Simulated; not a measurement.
Results of a calculation; reference values are marked as such.
Species: Lu2+. Configuration: [Xe] 4f14 6s1 (the NIST ground configuration).

Level of theory: scalar-relativistic Kohn-Sham, BLYP, spin-polarised, spherical densities, finite nucleus; open shells are filled with parallel spins first (spin-orbit coupling, left out, can overturn this in heavy ions); Fermi nuclear charge, rms radius 5.37 fm (a radial shooting solver on a logarithmic mesh with Libxc functionals).

Energy parts (eV):
| part | energy |
|---|---|
| total | -396243.08 |
| kinetic | 432857.60 |
| electron-nucleus | -975135.93 |
| Hartree | 154213.95 |
| exchange-correlation | -8178.70 |

Orbitals (lengths in bohr, moments of r in powers of bohr; <r^-3> diverges for s and p1/2):
| orbital | occ. | eigenvalue (eV) | <1/r> | <r> | <r^-3> |
|---|---|---|---|---|---|
| 1s up | 1 | -63249.48 | 82.19 | 0.01932 | - |
| 1s down | 1 | -63249.46 | 82.19 | 0.01932 | - |
| 2s up | 1 | -10781.51 | 19.18 | 0.08184 | - |
| 2s down | 1 | -10781.50 | 19.18 | 0.08184 | - |
| 2p up | 3 | -9489.208 | 17.56 | 0.07291 | 16860 |
| 2p down | 3 | -9489.199 | 17.56 | 0.07291 | 16860 |
| 3s up | 1 | -2456.278 | 7.091 | 0.2127 | - |
| 3s down | 1 | -2456.271 | 7.091 | 0.2127 | - |
| 3p up | 3 | -2068.345 | 6.589 | 0.2123 | 3699 |
| 3p down | 3 | -2068.339 | 6.589 | 0.2123 | 3699 |
| 3d up | 5 | -1602.016 | 6.237 | 0.1925 | 483.6 |
| 3d down | 5 | -1602.009 | 6.237 | 0.1925 | 483.6 |
| 4s up | 1 | -502.4066 | 3.000 | 0.4780 | - |
| 4s down | 1 | -502.3951 | 3.000 | 0.4780 | - |
| 4p up | 3 | -375.0897 | 2.734 | 0.5079 | 843.6 |
| 4p down | 3 | -375.0760 | 2.735 | 0.5079 | 843.6 |
| 4d up | 5 | -208.9098 | 2.420 | 0.5477 | 93.12 |
| 4d down | 5 | -208.8905 | 2.420 | 0.5476 | 93.13 |
| 4f up | 7 | -26.6810 | 1.830 | 0.7205 | 13.91 |
| 4f down | 7 | -26.6394 | 1.831 | 0.7190 | 13.93 |
| 5s up | 1 | -78.1987 | 1.137 | 1.168 | - |
| 5s down | 1 | -78.1191 | 1.137 | 1.167 | - |
| 5p up | 3 | -48.6261 | 0.9440 | 1.382 | 107.9 |
| 5p down | 3 | -48.4956 | 0.9461 | 1.379 | 108.4 |
| 6s up | 1 | -18.0253 | 0.4155 | 3.037 | - |
| 6s down | 0 | -17.3479 | 0.4163 | 3.038 | - |

The highest occupied level is 6s up at -18.025 eV. The electron density at the nucleus is 1.177e+06 e/bohr^3 (large components only). Spin moment in Bohr magnetons: 1. The density falls to 0.001 e/bohr^3 at r = 4.04 bohr. Summed over all electrons, <r^2> = 42.61 bohr^2, which gives a Langevin (diamagnetic) susceptibility term of -33.7 x 10^-6 cm^3/mol.

Timing: the run behind this took 0.4 s on one thread (processor not recorded).
